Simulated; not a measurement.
All-electron atom: U60+ in [Ar] 3d10 4s2 4p2 (the NIST ground configuration).

Calculated with a radial shooting solver on a logarithmic mesh with Libxc functionals: non-relativistic Kohn-Sham, TPSS, spin-polarised, spherical densities, point nucleus; open shells are filled with parallel spins first (spin-orbit coupling, left out, can overturn this in heavy ions); meta-GGA in the generalised Kohn-Sham scheme; relativity is left out, which matters for an element this heavy.

Energy parts (eV):
part                       energy
total                  -617492.52
kinetic                 617443.78
electron-nucleus      -1329935.87
Hartree                 103008.95
exchange-correlation     -8009.37

Orbitals (lengths in bohr, moments of r in powers of bohr; r(max) is where P^2 peaks):
| orbital | occ. | eigenvalue (eV) | r(max) |
|---|---|---|---|
| 1s up | 1 | -104059.5 | 0.01091 |
| 1s down | 1 | -104056.7 | 0.01091 |
| 2s up | 1 | -20922.28 | 0.05896 |
| 2s down | 1 | -20921.26 | 0.05896 |
| 2p up | 3 | -20366.38 | 0.04564 |
| 2p down | 3 | -20364.23 | 0.04565 |
| 3s up | 1 | -7690.582 | 0.1576 |
| 3s down | 1 | -7688.442 | 0.1576 |
| 3p up | 3 | -7430.634 | 0.1475 |
| 3p down | 3 | -7427.892 | 0.1475 |
| 3d up | 5 | -6958.989 | 0.1148 |
| 3d down | 5 | -6956.309 | 0.1148 |
| 4s up | 1 | -3913.298 | 0.3200 |
| 4s down | 1 | -3896.237 | 0.3200 |
| 4p up | 2 | -3795.022 | 0.3139 |
| 4p down | 0 | -3778.463 | 0.3139 |

The highest occupied level is 4p up at -3795.0 eV. Spin moment in Bohr magnetons: 2.

The calculation behind this took 0.13 s (wall time) on one thread (processor not recorded).
